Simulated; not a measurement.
Consider the cleavage of the Si–B bond: `C[SiH2]B1N[SiH2]1` + `BNC` → `BN(C)[SiH2]C` + `B1N[SiH2]1`.

Calculated with an electronic-structure code (gas phase, PBE0-D4/def2-TZVP geometries, no zero-point term in ΔE). CCSD(T)/CBS is the MP2 limit (def2-TZVPP, def2-QZVPP) plus CCSD(T) − MP2 in def2-TZVPP, frozen cores. Functionals use def2-TZVPP. Each species was taken in one conformer, which may not be the lowest.

`C[SiH2]B1N[SiH2]1`:

Z-matrix (Å, degrees):
```
C
Si 1 1.879
H 1 1.093 2 110.8
H 1 1.092 2 111.0 3 -120.0
H 1 1.093 2 110.8 3 120.0
B 2 1.995 1 113.9 3 -60.0
H 2 1.492 1 109.6 3 61.5
H 2 1.492 1 109.6 3 178.5
Si 6 1.943 2 159.1 1 180.0
N 6 1.380 2 140.0 1 -0.1
H 9 1.485 6 125.0 2 -90.0
H 9 1.485 6 125.0 2 89.9
H 10 1.009 6 136.7 2 0.0
```

`BNC`:

Cartesian coordinates in Å:
```
B -1.371 0.212 0.241
N -0.082 0.487 -0.178
C 1.063 -0.389 -0.096
H -1.607 -0.857 0.729
H -2.214 1.051 0.103
H 0.120 1.386 -0.589
H 0.756 -1.332 0.357
H 1.477 -0.603 -1.086
H 1.858 0.044 0.519
```

`BN(C)[SiH2]C`:

Cartesian coordinates in Å:
```
B -1.866 -0.726 -0.628
N -0.600 -0.142 -0.592
C -0.319 1.113 -1.278
Si 0.740 -0.867 0.283
C 1.261 0.194 1.726
H -2.747 -0.186 -1.239
H -2.053 -1.756 -0.047
H -0.039 1.901 -0.571
H -1.204 1.443 -1.822
H 0.504 0.996 -1.990
H 0.315 -2.211 0.737
H 1.884 -0.989 -0.665
H 2.101 -0.270 2.250
H 0.441 0.314 2.437
H 1.582 1.187 1.401
```

`B1N[SiH2]1`:

Z-matrix (Å, degrees):
```
Si
N 1 1.756
B 1 1.929 2 43.6
H 1 1.486 2 115.1 3 115.6
H 1 1.486 2 115.1 3 -115.6
H 2 1.009 1 147.6 3 -180.0
H 3 1.187 1 162.0 2 180.0
```

```tsv
level	ΔE (kJ/mol)
B2PLYP	-42.1
PBE0	-29.1
```

**Question.** What does CCSD(T)/CBS give? (Estimate.)

**Answer.** The calculation gave: -44.7 kJ/mol. The listed levels differ from it by 2.6, 15.6 kJ/mol.

Largest T1 diagnostic among the species: 0.014.

The D4 term adds −5.7 kJ/mol with B3LYP and −2.9 kJ/mol with PBE0; it sums over pairs of atoms, weighted by their polarisabilities, and B3LYP, whose exchange is more repulsive, gets the larger term. From PBE to PBE0 (25 % exact exchange), in def2-TZVPP and without D4, ΔE moves by −6.1 kJ/mol.

B3LYP here is the variant with VWN-RPA as its local correlation; programs differ in this.

CCSD(T)/CBS has its own doubt, a few kJ/mol and more with outer-core shells, so smaller differences from it don't rank the levels.

Wall times of runs on species here (7 to 15 atoms): PBE0-D4/def2-TZVPP single point (4 runs), 0.85 to 4 s each; PBE0-D4/def2-TZVP relaxation (4 runs), 4.7 to 57 s each; MP2/def2-QZVPP single point (4 runs), 4.6 to 39 s each; PBE0-D4/def2-TZVP vibrational analysis (3 runs), 28 s to 3.4 min each; CCSD(T)/def2-TZVPP single point (4 runs), 10 s to 13 min each. They ran on 2 to 4 threads of Arm Neoverse V1 or Arm Neoverse V2. The hosts were shared with other jobs. The program was a development build.
